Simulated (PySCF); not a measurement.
C4H8AlCl, singlet, geometry from GFN2-xTB (such geometries of metal compounds can be far from the true shape); PySCF with M062X/6-31G, IEF-PCM(acetonitrile).

The PySCF input:
```python
from pyscf import gto, scf, dft, solvent

mol = gto.Mole()
mol.atom = '''
    Al   -0.11428542    0.08513315    0.27909370
    Cl   -0.68336155    0.71103785    2.12854075
    C     1.78768309    0.43829647   -0.26402995
    C     2.22422041   -0.03655843   -1.65577533
    H     2.45461118   -0.01204273    0.48882610
    H     1.98023501    1.52024474   -0.18265569
    H     1.62672947    0.44034894   -2.43022886
    H     2.10204741   -1.11372389   -1.75102786
    H     3.27211112    0.20309809   -1.84104769
    C    -1.51000871   -0.81775514   -0.80606096
    C    -1.37184977   -1.29847080   -2.04048774
    H    -2.49750428   -0.93328713   -0.34472123
    H    -2.17841131   -1.78137917   -2.57884567
    H    -0.43723171   -1.23070561   -2.57558583
'''
mol.basis = '6-31g'
mol.verbose = 4
mol.build()

mf = dft.RKS(mol)
mf.xc = 'm062x'
mf = mf.PCM()
mf.with_solvent.method = 'IEF-PCM'
mf.with_solvent.eps = 35.688
mf.kernel()
mf.analyze()
```

It wrote (shortened):

```
PySCF version 2.14.0

[INPUT] verbose = 4
[INPUT] num. atoms = 14
[INPUT] num. electrons = 62
[INPUT] charge = 0
[INPUT] spin (= nelec alpha-beta = 2S) = 0
[INPUT] symmetry False subgroup None
[INPUT] Mole.unit = angstrom
[INPUT] Symbol           X                Y                Z      unit          X                Y                Z       unit  Magmom
[INPUT]  1 Al    -0.114285420000   0.085133150000   0.279093700000 AA   -0.215968143831   0.160878337622   0.527410656092 Bohr   0.0
[INPUT]  2 Cl    -0.683361550000   0.711037850000   2.128540750000 AA   -1.291366173558   1.343666800700   4.022359062476 Bohr   0.0
[INPUT]  3 C      1.787683090000   0.438296470000  -0.264029950000 AA    3.378231437616   0.828260289664  -0.498944294183 Bohr   0.0
[INPUT]  4 C      2.224220410000  -0.036558430000  -1.655775330000 AA    4.203167415568  -0.069085420244  -3.128961897511 Bohr   0.0
[INPUT]  5 H      2.454611180000  -0.012042730000   0.488826100000 AA    4.638542872495  -0.022757461492   0.923747451539 Bohr   0.0
[INPUT]  6 H      1.980235010000   1.520244740000  -0.182655690000 AA    3.742101831175   2.872846200911  -0.345169229193 Bohr   0.0
[INPUT]  7 H      1.626729470000   0.440348940000  -2.430228860000 AA    3.074073177059   0.832138895843  -4.592466965414 Bohr   0.0
[INPUT]  8 H      2.102047410000  -1.113723890000  -1.751027860000 AA    3.972293905751  -2.104633130485  -3.308963091883 Bohr   0.0
[INPUT]  9 H      3.272111120000   0.203098090000  -1.841047690000 AA    6.183393865944   0.383799766522  -3.479075916363 Bohr   0.0
[INPUT] 10 C     -1.510008710000  -0.817755140000  -0.806060960000 AA   -2.853502907608  -1.545333251555  -1.523234454104 Bohr   0.0
[INPUT] 11 C     -1.371849770000  -1.298470800000  -2.040487740000 AA   -2.592420349348  -2.453754192745  -3.855962989133 Bohr   0.0
[INPUT] 12 H     -2.497504280000  -0.933287130000  -0.344721230000 AA   -4.719599084129  -1.763657071281  -0.651428714023 Bohr   0.0
[INPUT] 13 H     -2.178411310000  -1.781379170000  -2.578845670000 AA   -4.116600762555  -3.366318755305  -4.873312033820 Bohr   0.0
[INPUT] 14 H     -0.437231710000  -1.230705610000  -2.575585830000 AA   -0.826248184875  -2.325696542866  -4.867151829011 Bohr   0.0

nuclear repulsion = 313.140165695753
number of shells = 50
number of NR pGTOs = 212
number of NR cGTOs = 78
basis = 6-31g
ecp = {}

******** <class 'pyscf.solvent._attach_solvent.PCMRKS'> ********
method = PCMRKS
initial guess = minao
damping factor = 0
level_shift factor = 0
DIIS = <class 'pyscf.scf.diis.CDIIS'>
diis_start_cycle = 1
diis_space = 8
diis_damp = 0
SCF conv_tol = 1e-09
SCF conv_tol_grad = None
SCF max_cycles = 50
direct_scf = True
direct_scf_tol = 1e-13
XC library pyscf.dft.libxc version 7.1.2
    S. Lehtola, C. Steigemann, M. J. T. Oliveira, and M. A. L. Marques,  SoftwareX 7, 1–5 (2018)
XC functionals = m062x
    Y. Zhao and D. G. Truhlar,  Theor. Chem. Acc. 120, 215 (2008)
    Y. Zhao and D. G. Truhlar,  Theor. Chem. Acc. 120, 215 (2008)
radial grids:
    Treutler-Ahlrichs [JCP 102, 346 (1995); DOI:10.1063/1.469408] (M4) radial grids

becke partition: Becke, JCP 88, 2547 (1988); DOI:10.1063/1.454033
pruning grids: <function nwchem_prune>
grids dens level: 3
symmetrized grids: False
atomic radii adjust function: <function treutler_atomic_radii_adjust>
small_rho_cutoff = 0
******** <class 'pyscf.solvent.pcm.PCM'> (In testing) ********

WARN: PCM is an experimental feature. It is still in testing.
Features and APIs may be changed in the future.

lebedev_order = 29 (302 grids per sphere)
eps = 35.688
frozen = False
Set gradient conv threshold to 3.16228e-05
Initial guess from minao.
tot grids = 173000
PCM E_diel = -0.000623591837486085
Solvent Energy = -0.000623591837486085
init E= -860.215212755611
  HOMO = -0.282348772500955  LUMO = -0.0641643615945502  gap/eV = 5.93710
PCM E_diel = -0.0133354776669647
Solvent Energy = -0.0133354776669647
cycle= 1 E= -859.661300832938  delta_E= 0.554  |g|= 0.35  |ddm|= 3.19
  HOMO = -0.28249806257691  LUMO = -0.0050701631277239  gap/eV = 7.54920
PCM E_diel = -0.00862858027869651
Solvent Energy = -0.00862858027869651
cycle= 2 E= -859.683001832335  delta_E= -0.0217  |g|= 0.253  |ddm|= 0.748
  HOMO = -0.3126776755758  LUMO = -0.0107377067114236  gap/eV = 8.21621
PCM E_diel = -0.0100094954562328
Solvent Energy = -0.0100094954562328
cycle= 3 E= -859.701117308764  delta_E= -0.0181  |g|= 0.0327  |ddm|= 0.289
  HOMO = -0.307012064300423  LUMO = -0.00907454079934378  gap/eV = 8.10729
PCM E_diel = -0.0103052855867548
Solvent Energy = -0.0103052855867548
cycle= 4 E= -859.701352865225  delta_E= -0.000236  |g|= 0.0176  |ddm|= 0.0477
  HOMO = -0.308076927721589  LUMO = -0.00876876601300491  gap/eV = 8.14459
PCM E_diel = -0.0101784267237683
Solvent Energy = -0.0101784267237683
cycle= 5 E= -859.70143958329  delta_E= -8.67e-05  |g|= 0.00259  |ddm|= 0.0199
  HOMO = -0.30827626319169  LUMO = -0.00897257623822378  gap/eV = 8.14447
PCM E_diel = -0.0101698530113149
Solvent Energy = -0.0101698530113149
cycle= 6 E= -859.701441165891  delta_E= -1.58e-06  |g|= 0.00119  |ddm|= 0.00335
  HOMO = -0.308296500522529  LUMO = -0.0090181185794227  gap/eV = 8.14378
PCM E_diel = -0.0101719641044682
Solvent Energy = -0.0101719641044682
cycle= 7 E= -859.701441547786  delta_E= -3.82e-07  |g|= 0.000161  |ddm|= 0.00141
  HOMO = -0.308290500191938  LUMO = -0.00900176666840879  gap/eV = 8.14406
PCM E_diel = -0.0101726623045081
Solvent Energy = -0.0101726623045081
cycle= 8 E= -859.701441555254  delta_E= -7.47e-09  |g|= 5.58e-05  |ddm|= 0.00025
  HOMO = -0.308286469103669  LUMO = -0.00899962259215648  gap/eV = 8.14401
PCM E_diel = -0.010172733722057
Solvent Energy = -0.010172733722057
cycle= 9 E= -859.701441556262  delta_E= -1.01e-09  |g|= 7.74e-06  |ddm|= 8.45e-05
  HOMO = -0.308287386823701  LUMO = -0.00900016105289625  gap/eV = 8.14402
PCM E_diel = -0.0101726704120351
Solvent Energy = -0.0101726704120351
cycle= 10 E= -859.701441556284  delta_E= -2.21e-11  |g|= 1.81e-06  |ddm|= 2.15e-05
  HOMO = -0.308287296427513  LUMO = -0.00899993490582984  gap/eV = 8.14402
PCM E_diel = -0.0101726704088913
Solvent Energy = -0.0101726704088913
Extra cycle  E= -859.701441556285  delta_E= -1.82e-12  |g|= 1.32e-06  |ddm|= 4.36e-06
converged SCF energy = -859.701441556285
**** SCF Summaries ****
Total Energy =                        -859.701441556285431
Nuclear Repulsion Energy =             313.140165695752671
One-electron Energy =                -1805.242965408698637
Two-electron Energy =                  632.411530827069441
Two-electron Coulomb Energy =          703.962956800193183
DFT Exchange-Correlation Energy =      -71.551425973123742
HOMO-LUMO gap [eV] =                     8.144023925273801
**** MO energy ****
MO #1   energy= -102.620794424482  occ= 2
MO #2   energy= -56.8828543267013  occ= 2
MO #3   energy= -10.5466480440298  occ= 2
MO #4   energy= -10.5313200256075  occ= 2
MO #5   energy= -10.5245662901912  occ= 2
MO #6   energy= -10.520288677549   occ= 2
MO #7   energy= -9.79053044771527  occ= 2
MO #8   energy= -7.51044709331053  occ= 2
MO #9   energy= -7.50630226975223  occ= 2
MO #10  energy= -7.50568395174057  occ= 2
MO #11  energy= -4.41312984540897  occ= 2
MO #12  energy= -2.91398376506824  occ= 2
MO #13  energy= -2.91357169745631  occ= 2
MO #14  energy= -2.90861036586189  occ= 2
MO #15  energy= -0.917639829960277 occ= 2
MO #16  energy= -0.849816094249365 occ= 2
MO #17  energy= -0.834234237279935 occ= 2
MO #18  energy= -0.682897940905454 occ= 2
MO #19  energy= -0.638779858959003 occ= 2
MO #20  energy= -0.526708026214674 occ= 2
MO #21  energy= -0.497393089884449 occ= 2
MO #22  energy= -0.492501002591399 occ= 2
MO #23  energy= -0.469849093725299 occ= 2
MO #24  energy= -0.450973391701838 occ= 2
MO #25  energy= -0.417738642608086 occ= 2
MO #26  energy= -0.401217360777107 occ= 2
MO #27  energy= -0.392633100441869 occ= 2
MO #28  energy= -0.390784447460304 occ= 2
MO #29  energy= -0.364404330027975 occ= 2
MO #30  energy= -0.332048767077882 occ= 2
MO #31  energy= -0.308287296427513 occ= 2
MO #32  energy= -0.00899993490582984 occ= 0
MO #33  energy= 0.0478212602459165 occ= 0
MO #34  energy= 0.0811518406691638 occ= 0
MO #35  energy= 0.0827577133043307 occ= 0
MO #36  energy= 0.123728519368229  occ= 0
MO #37  energy= 0.164937951385505  occ= 0
MO #38  energy= 0.178625001728342  occ= 0
MO #39  energy= 0.191488916386472  occ= 0
 ** Mulliken pop on meta-lowdin orthogonal AOs  **
 ** Mulliken pop  **
 ** Mulliken atomic charges  **
charge of    0Al =      0.77665
charge of    1Cl =     -0.35424
charge of    2C =     -0.44889
charge of    3C =     -0.30801
charge of    4H =      0.11414
charge of    5H =      0.11418
charge of    6H =      0.10407
charge of    7H =      0.10406
charge of    8H =      0.10694
charge of    9C =     -0.36244
charge of   10C =     -0.19827
charge of   11H =      0.11550
charge of   12H =      0.12181
charge of   13H =      0.11448
Dipole moment(X, Y, Z, Debye):  0.96519, -1.05705, -3.12954
```
